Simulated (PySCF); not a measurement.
## J couplings in `[SeH]C1CC1`, C3H6Se

Geometry:
```json
{"atom": "Se1", "x (Å)": "2.063", "y (Å)": "-0.310", "z (Å)": "-0.573"}
{"atom": "C2", "x (Å)": "0.418", "y (Å)": "-0.213", "z (Å)": "0.418"}
{"atom": "C3", "x (Å)": "-0.812", "y (Å)": "-0.785", "z (Å)": "-0.225"}
{"atom": "C4", "x (Å)": "-0.693", "y (Å)": "0.694", "z (Å)": "-0.018"}
{"atom": "H5", "x (Å)": "2.568", "y (Å)": "1.005", "z (Å)": "-0.144"}
{"atom": "H6", "x (Å)": "0.537", "y (Å)": "-0.381", "z (Å)": "1.492"}
{"atom": "H7", "x (Å)": "-1.494", "y (Å)": "-1.358", "z (Å)": "0.409"}
{"atom": "H8", "x (Å)": "-0.724", "y (Å)": "-1.160", "z (Å)": "-1.249"}
{"atom": "H9", "x (Å)": "-0.523", "y (Å)": "1.320", "z (Å)": "-0.898"}
{"atom": "H10", "x (Å)": "-1.294", "y (Å)": "1.162", "z (Å)": "0.767"}
```

Calculated values (PySCF 2.14.0): indirect couplings, PBE0/pcJ-1 (dyall-v2z on Se), isolated molecule, finite nuclei, PBE0-D3(BJ)/def2-SVP geometry.

Non-relativistic values:
| coupling | atoms | J (Hz) |
| --- | --- | --- |
| 1J(77Se,13C) | Se1 – C2 | -92.6 |
| 1J(77Se,1H) | Se1 – H5 | -10.1 |
| 2J(77Se,13C) | Se1 – C3/C4 | 6.3 |
| 2J(77Se,1H) | Se1 – H6 | 9.9 |
| 3J(77Se,1H) | Se1 – H7/H10 | 2.6 |
| 3J(77Se,1H) | Se1 – H8/H9 | 7.4 |

Question: What do two-component X2C with spin–orbit coupling give?

Answer: 
| coupling | atoms | with spin–orbit (Hz) |
| --- | --- | --- |
| 1J(77Se,13C) | Se1 – C2 | -110.5 |
| 1J(77Se,1H) | Se1 – H5 | -49.6 |
| 2J(77Se,13C) | Se1 – C3/C4 | 6.6 |
| 2J(77Se,1H) | Se1 – H6 | 9.7 |
| 3J(77Se,1H) | Se1 – H7/H10 | 2.3 |
| 3J(77Se,1H) | Se1 – H8/H9 | 7.1 |

The largest listed coupling, 1J(77Se,13C), ends at 1.19 times its non-relativistic value. Equivalent partners are averaged, as under fast rotation. In the static structure 2J(77Se,13C) spreads over 19.1, -5.8 Hz. In the static structure 3J(77Se,1H) spreads over 9.4, -4.7 Hz.

Cost: of two timed runs behind this (inputs of 10 atoms), the shorter took 34 s of wall time and the longer 44 s, on one thread of AMD EPYC 9R14. The hosts were shared with other jobs.
